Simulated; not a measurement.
`OC[SiH](F)S` + `[OH][Ge][SH]` → `OC[SiH](O)S` + `[F][Ge][SH]`  (redistribution)

Isolated molecules relaxed with PBE0-D4/def2-TZVP; ΔE leaves out vibrations. CCSD(T)/CBS adds triple-zeta CCSD(T) − MP2 to the extrapolated MP2 energy (def2 sets, frozen cores). Functionals use def2-TZVPP. B3LYP here is the variant with VWN-RPA as its local correlation; programs differ in this. For Ge outer-core shells are correlated without core-valence functions, which leaves a few kJ/mol of doubt a bond. Scalar relativity is left out up to krypton. One conformer a species, not always the lowest.

```csv
level,ΔE (kJ/mol),difference from CCSD(T)/CBS
PBE-D4,11.7,-3.8
r2SCAN-D4,13.0,-2.5
B3LYP-D4,11.8,-3.7
ωB97X-V,12.2,-3.3
ωB97M-V,12.0,-3.5
PBE,12.3,-3.2
PBE0,12.9,-2.6
B3LYP,12.7,-2.8
HF/def2-TZVPP,13.7,-1.8
MP2/def2-TZVPP,17.4,1.9
SCS-MP2/def2-TZVPP,16.6,1.1
CCSD(T)/def2-TZVPP,16.2,0.7
MP2/def2-QZVPP,16.6,1.1
SCS-MP2/def2-QZVPP,15.8,0.3
MP2/CBS(def2),16.7,1.2
CCSD/CBS(def2),15.5,0.0
CCSD(T)/CBS,15.5,0
```

Largest T1 diagnostic among the species: 0.015.

CCSD(T)/CBS has its own doubt, a few kJ/mol and more with outer-core shells, so smaller differences from it don't rank the levels.

Wall-clock times of runs on species here (4 to 11 atoms): PBE-D4/def2-TZVPP single point (4 runs), 0.8 to 2.7 s each on 2 to 4 threads; CCSD(T)/def2-QZVPP single point, 1.9 min on 4 threads. They ran on Arm Neoverse V1 or Arm Neoverse V2 (where recorded). Some hosts were shared with other jobs. The program was a development build.
